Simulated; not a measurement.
Gas-phase electronic energies from the program, PBE0-D4/def2-TZVP geometries. CCSD(T)/CBS is the MP2 limit (def2-TZVPP, def2-QZVPP) plus CCSD(T) − MP2 in def2-TZVPP, frozen cores. DFT in def2-TZVPP. B3LYP here is the variant with VWN-RPA as its local correlation; programs differ in this. Scalar relativity is left out up to krypton. Each species was taken in one conformer, which may not be the lowest.

Consider the redistribution: `C[CH2][Zn][Cl]` + `F[SiH2]NC[SiH3]` → `C[CH2][Zn][F]` + `[SiH3]CN[SiH2]Cl`.

```csv
level,ΔE (kcal/mol),difference from CCSD(T)/CBS
PBE-D4,19.9,-3.1
r2SCAN-D4,22.2,-0.8
PBE0-D4,22.3,-0.7
B3LYP-D4,22.2,-0.8
ωB97X-V,22.5,-0.5
ωB97M-V,23.1,0.1
B2PLYP,22.5,-0.5
PBE,19.9,-3.1
r2SCAN,22.2,-0.8
PBE0,22.3,-0.7
B3LYP,22.2,-0.8
HF/def2-TZVPP,27.1,4.1
MP2/def2-TZVPP,22.6,-0.4
SCS-MP2/def2-TZVPP,22.8,-0.2
CCSD/def2-TZVPP,23.8,0.8
CCSD(T)/def2-TZVPP,23.2,0.2
HF/def2-QZVPP,26.7,3.7
MP2/def2-QZVPP,22.3,-0.7
SCS-MP2/def2-QZVPP,22.5,-0.5
HF/CBS(def2),26.7,3.7
MP2/CBS(def2),22.4,-0.6
CCSD/CBS(def2),23.6,0.6
CCSD(T)/CBS,23.0,0
```

Largest T1 diagnostic among the species: 0.015.

From PBE to PBE0 (25 % exact exchange), in def2-TZVPP and without D4, ΔE moves by +2.4 kcal/mol. In def2-TZVPP, CCSD(T) changes the Hartree–Fock value by −3.9 kcal/mol (the triples alone add −0.6 kcal/mol) and MP2 changes it by −4.5 kcal/mol.

CCSD(T)/CBS has its own doubt, a few kJ/mol, so smaller differences from it don't rank the levels.

Wall times of runs on species here (9 to 13 atoms): PBE-D4/def2-TZVPP single point (4 runs), 1.6 to 3.8 s each; r2SCAN-D4/def2-TZVPP single point (4 runs), 3 to 7.5 s each; PBE0-D4/def2-TZVP relaxation (4 runs), 12 to 57 s each; CCSD(T)/def2-TZVPP single point (2 runs), 86 s to 5.9 min each. They ran on 4 threads of various Arm Neoverse and Intel Xeon processors. The hosts were shared, and the program was a development build.
